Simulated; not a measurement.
Reactions of CH$_{4}$FGa (`[CH3][GaH][F]`).

Computed with an electronic-structure code on PBE0-D4/def2-TZVP structures; ΔE is electronic, products minus reactants. CBS: MP2 limit from def2 TZ/QZ plus the TZ coupled-cluster correction, frozen cores. This one scheme is used for every species. DFT in def2-TZVPP. B3LYP here is the variant with VWN-RPA as its local correlation; programs differ in this. For Ga, Se outer-core shells are correlated without core-valence functions, which leaves a few kJ/mol of doubt a bond. Scalar relativity is left out up to krypton. One conformer a species, not always the lowest.

| reaction | B3LYP-D4 (kJ/mol) | CCSD(T)/CBS(def2) (kJ/mol) |
| --- | --- | --- |
| `[CH3][GaH][F]` + `N#CC[SeH]` → `[CH3][Ga]([F])[SeH]` + `CC#N` | -175 | -179 |
| `[CH3][GaH][F]` + `N=C=O` → `[CH3][GaH][N]=C=O` + H–F | 13 | 1 |
| `[CH3][GaH][F]` + `C[SeH]` → `[CH3][GaH][Se]C` + H–F | -5 | -16 |
| `[CH3][GaH][F]` + H₂ → `[CH3][GaH2]` + H–F | 94 | 87 |
| `[CH3][GaH][F]` + H₂O → `[OH][GaH][F]` + CH₄ | -71 | -65 |
| `[CH3][GaH][F]` + `N=C[SiH3]` → `[CH3][GaH]/[N]=C\[SiH3]` + H–F | 70 | 66 |
| `[CH3][GaH][F]` + H₂S → `[CH3][GaH][SH]` + H–F | 5 | -5 |
| `[CH3][GaH][F]` + H₂S → `[F][GaH][SH]` + CH₄ | -106 | -102 |

Largest T1 diagnostic: 0.018, for `N=C=O`.

Wall times of runs on species here: PBE0-D4/def2-TZVP vibrational analysis (18 runs), 0.15 s to 3.6 min each. They ran on 2 to 4 threads of various AMD EPYC, Arm Neoverse and Intel Xeon processors (where recorded), plus one NVIDIA H100 GPU for one of the runs. Some shared hosts and GPUs; development build.
